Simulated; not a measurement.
Values are calculated unless marked as measured or tabulated.
Correlation energies from several functionals, in hartree. Species: Bi [Hg] 6p3; O4+ [He] 2s2; Br2+ [Ar] 3d10 4s2 4p3; Og [Rn] 5f14 6d10 7s2 7p6. Code: a radial shooting solver on a logarithmic mesh with Libxc functionals. Model: non-relativistic Kohn-Sham, exchange-only LDA, spin-polarised, spherical densities, point nucleus. Every spin shell is full or empty, so the densities are truly spherical. Functionals are evaluated on that one density, not self-consistently.

[
 {"functional": "PW92", "Bi": "-8.6243", "O4+": "-0.30716", "Br2+": "-3.0357", "Og": "-12.883"},
 {"functional": "PZ", "Bi": "-8.6306", "O4+": "-0.30660", "Br2+": "-3.0298", "Og": "-12.904"},
 {"functional": "Wigner", "Bi": "-4.4144", "O4+": "-0.20641", "Br2+": "-1.6898", "Og": "-6.4039"},
 {"functional": "Chachiyo", "Bi": "-8.5299", "O4+": "-0.30123", "Br2+": "-2.9902", "Og": "-12.758"},
 {"functional": "PBEsol", "Bi": "-5.6936", "O4+": "-0.12458", "Br2+": "-1.8407", "Og": "-8.7195"},
 {"functional": "LYP", "Bi": "-4.4749", "O4+": "-0.12383", "Br2+": "-1.6033", "Og": "-6.5797"},
 {"functional": "P86", "Bi": "-5.7179", "O4+": "-0.12078", "Br2+": "-1.8286", "Og": "-8.7804"},
 {"functional": "AM05", "Bi": "-8.1329", "O4+": "-0.26947", "Br2+": "-2.8062", "Og": "-12.232"},
 {"functional": "OP (B88)", "Bi": "-4.3836", "O4+": "-0.13379", "Br2+": "-1.5424", "Og": "-6.4961"},
 {"functional": "SCAN", "Bi": "-5.1217", "O4+": "-0.10270", "Br2+": "-1.6142", "Og": "-7.9073"},
 {"functional": "B95", "Bi": "-6.3057", "O4+": "-0.13175", "Br2+": "-1.9413", "Og": "-9.8514"}
]

Timing: 4 timed runs behind this took 0.06 to 0.33 s of wall time each, on one thread of Arm Neoverse V2. The hosts were shared with other jobs, which can slow a run.
